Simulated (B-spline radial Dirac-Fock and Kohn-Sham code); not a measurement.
# Binding energies of Cm⁴⁶⁺ at several levels of theory

System: the Cm⁴⁶⁺ ion, 1s2 2s2 2p6 3s2 3p6 3d10 4s2 4p6 4d10 4f4.

The density-functional columns are spherical, spin-unpolarised Dirac-Kohn-Sham results without Breit or QED terms: −ε is minus the orbital energy of the initial state and ΔSCF the difference of two total energies. The reference in the last column comes from ΔSCF Dirac-Fock with Breit, self-energy and vacuum polarisation, finite nucleus, configuration average. All numbers are from a radial finite-basis atomic code, in eV; a selection of levels is shown. The Kohn-Sham columns are given as differences from the reference. For the 1s level of heavy atoms much of the gap between ΔSCF and the reference is the Breit and QED part, -856.5 eV here; for other levels the error of the functional can be larger.

```csv
level,LDA −ε − DF,LDA ΔSCF − DF,Dirac-Fock
K,+1.8,+858.1,130315.1
L1,-211.9,-23.3,26608.3
L2,-130.2,+110.2,25729.9
L3,-182.4,+5.3,21046.3
M1,-139.2,-65.3,8382.7
M2,-111.9,-33.1,7988.4
M3,-112.8,-43.5,6873.0
M4,-87.3,-7.1,6266.7
M5,-90.6,-13.4,6048.4
N1,-74.7,-35.5,3542.3
N2,-61.0,-21.3,3361.2
N3,-61.4,-25.2,3023.2
N4,-40.1,-2.7,2738.9
N5,-41.0,-4.5,2674.1
"N6,7",-36.9,+2.8,2333.7
```

Values without a named source are computed, but for edge energies of neutral atoms, which are taken from tables.
